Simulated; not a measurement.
`C=C=[CH][ZnH]` + H₂ → `C=C=C` + `[ZnH2]` at 600 K and 1 bar (hydrogenolysis of a C–Zn bond).

Calculated with an electronic-structure code (gas phase, PBE0-D4/def2-TZVP geometries, no zero-point term in ΔE). CCSD(T)/CBS adds triple-zeta CCSD(T) − MP2 to the extrapolated MP2 energy (def2 sets, frozen cores). This one scheme is used for every species. Scalar relativity is left out up to krypton.

```
        species  CCSD(T)/CBS energy (Eh)  H − E (kJ/mol)  S (J/(mol·K))
`C=C=[CH][ZnH]`              -1894.86314           184.1          383.0
             H₂                 -1.17544            43.9          150.8
        `C=C=C`               -116.49399           180.1          293.9
       `[ZnH2]`              -1779.54550            52.6          230.0
```

H − E and S are ideal-gas, rigid-rotor, harmonic terms from PBE0-D4/def2-TZVP. The MP2-based limit puts H₂ 0.8 mEh under its directly extrapolated value; such offsets cancel only in part. 1 Eh = 2625.50 kJ/mol, R = 8.31446 J/(mol·K).

Question: By hand: ΔE, ΔH, ΔS and ΔG.

Answer: ΔE = (-116.49399) + (-1779.54550) − (-1894.86314) − (-1.17544) = -0.00091 Eh = -2.4 kJ/mol. Δ(H − E) = 180.1 + 52.6 − 184.1 − 43.9 = 4.7, so ΔH = 2.3 kJ/mol. ΔS = 293.9 + 230.0 − 383.0 − 150.8 = -9.9 J/(mol·K). ΔG = 2.3 − 600 × (-9.9)/1000 = 8.2 kJ/mol.

Question: By hand: the equilibrium constant, and the temperature at which ΔG would vanish if ΔH and ΔS stayed fixed.

Answer: log₁₀ K = −ΔG/(RT ln 10) = -0.7. ΔH and −TΔS have one sign here, so there is no such temperature. One of them is within its doubt of zero, so this could turn.

TΔS isn't small against ΔH here. A doubt of 5 kJ/mol in ΔE shifts log₁₀ K by 0.4 here. These are equilibria of isolated gas molecules and say nothing of rates. Largest T1 diagnostic: 0.016 (customary marks: 0.02 for closed shells, 0.045 for open ones).

Wall times of runs on species here (2 to 8 atoms): PBE0-D4/def2-TZVP relaxation (4 runs), 0.15 to 49 s each; PBE0-D4/def2-TZVP vibrational analysis (4 runs), 0.15 s to 2.4 min each. They ran on 2 to 4 threads of AMD EPYC 7B13 or Arm Neoverse V1 (where recorded). Some hosts were shared, and the program was a development build.
